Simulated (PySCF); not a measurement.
NMR data simulated for an unnamed compound:

$^{1}$H NMR (600 MHz, computed): δ 6.64 (m, 1H), 5.17 (s, 3H), 5.12 (m, 2H), 4.50 (d, 1H).

$^{13}$C{$^{1}$H} NMR (computed): δ 154.0 (CH), 125.9 (C), 76.3 (CH).

Computed data (PySCF 2.14): shieldings: GIAO PBE0/pcSseg-1, geometry: GFN2-xTB. One conformer, non-relativistic Hamiltonian, averaged over atoms made equivalent by symmetry, fast rotation or ring inversion, gas phase.

Shifts are taken against calculated references (same method and geometry level): TMS for $^{1}$H (σ = 31.72 ppm), $^{13}$C (σ = 186.93 ppm).

**Question.** Which of these does the molecule contain: an ester, a tert-butyl group, a heteroaromatic ring, a non-aromatic C=C double bond, a nitrile, a Si–H bond?

**Answer.** 
- An ester: no.
- A tert-butyl group: no.
- A heteroaromatic ring: no.
- A non-aromatic C=C double bond: yes.
- A nitrile: yes (δC 125.9).
- A Si–H bond: yes (δH 5.17 (s)).

The data belong to `N#C/C=C\N([SiH3])[SiH2]F`, C3H7FN2Si2; they needn't prove each group on their own.

Carbon signals by region: 2 in the sp2 and nitrile region (100–160 ppm), 1 at 50–100 ppm.

Splittings by $^{19}$F in the carbon and heteronuclear signals aren't shown, as no couplings were computed. Shifts are as computed. Against solution values, carbons near 30 ppm lie about +3 ppm off and those near 130 ppm about +5 ppm. Of 1211 compounds with measured shifts, 218 miss one by over three times the rms of a fit or turn the order of signals round; such compounds aren't used in these exercises. Multiplicities follow the n + 1 count of equivalent neighbours, as no J values were calculated; m marks all less simple cases, F and P coupling included.

Timing: the PBE0/pcSseg-1 NMR shielding run behind this (15 atoms in its input) took 39 s on one thread of Intel Xeon Platinum 8375C, with a peak memory of 0.88 GiB. The host was shared with other jobs, which can slow a run.
